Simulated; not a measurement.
Reactions of CH₇FO₂Si₂, SMILES `CO[SiH](F)O[SiH3]`.

Calculated with an electronic-structure code (gas phase, PBE0-D4/def2-TZVP geometries, no zero-point term in ΔE). CCSD(T)/CBS adds triple-zeta CCSD(T) − MP2 to the extrapolated MP2 energy (def2 sets, frozen cores). This one scheme is used for every species. DFT in def2-TZVPP. def2 core potentials past Kr. For Br, In outer-core shells are correlated without core-valence functions, which leaves a few kJ/mol of doubt a bond. Scalar relativity is left out up to krypton. One conformer a species, not always the lowest.

| reaction | B2PLYP (kJ/mol) | PBE0-D4 (kJ/mol) | ωB97X-V (kJ/mol) |
| --- | --- | --- | --- |
| `CO[SiH](F)O[SiH3]` + `C#CB(F)F` → `C#C[SiH](F)OC` + `FB(F)O[SiH3]` | 5 | 2 | 4 |
| `CO[SiH](F)O[SiH3]` → `O[SiH](O)C[SiH2]F` | 20 | 2 | 14 |
| `CO[SiH](F)O[SiH3]` + `[NH2][In]([SH])[O][SiH3]` → `CO[SiH](N)F` + `[SiH3][O][In]([SH])[O][SiH3]` | 35 | 32 | 31 |
| `CO[SiH](F)O[SiH3]` + `BOCF` → `FCOB[SiH3]` + `CO[SiH](O)F` | 135 | 114 | 126 |
| `CO[SiH](F)O[SiH3]` + H₂ → `F[SiH2]O[SiH3]` + CH₃OH | 102 | 99 | 103 |
| `CO[SiH](F)O[SiH3]` + CH₃NH₂ → `CN[SiH](F)OC` + silanol | 66 | 59 | 62 |
| `CO[SiH](F)O[SiH3]` → `CO[Si]F` + silanol | 264 | 271 | 278 |
| `CO[SiH](F)O[SiH3]` + NH₃ → `CO[SiH](N)O[SiH3]` + H–F | 98 | 86 | 93 |
| `CO[SiH](F)O[SiH3]` + `[SiH]Br` → `CO[SiH2]O[SiH3]` + `F[Si]Br` | -23 | -22 | -23 |
| `CO[SiH](F)O[SiH3]` + HCl → `CO[SiH](Cl)O[SiH3]` + H–F | 55 | 41 | 50 |

Problem. Give the CCSD(T)/CBS values in the same order. (An estimate is asked.)

Solution. The program gave: 4, 10, 33, 130, 105, 64, 275, 90, -19, 47 kJ/mol.

Largest T1 diagnostic: 0.015, for `[SiH3][O][In]([SH])[O][SiH3]`.

Wall times of runs on species here (2 to 15 atoms): PBE0-D4/def2-TZVPP single point (26 runs), 0.05 to 16 s each on 2 to 4 threads, plus one NVIDIA H100 GPU for 6 of the runs; PBE0-D4/def2-TZVP vibrational analysis (19 runs), 0.15 s to 3.3 min each on 2 to 4 threads. They ran on various AMD EPYC and Arm Neoverse processors (where recorded). Some hosts and some GPUs were shared with other jobs. The program was a development build.
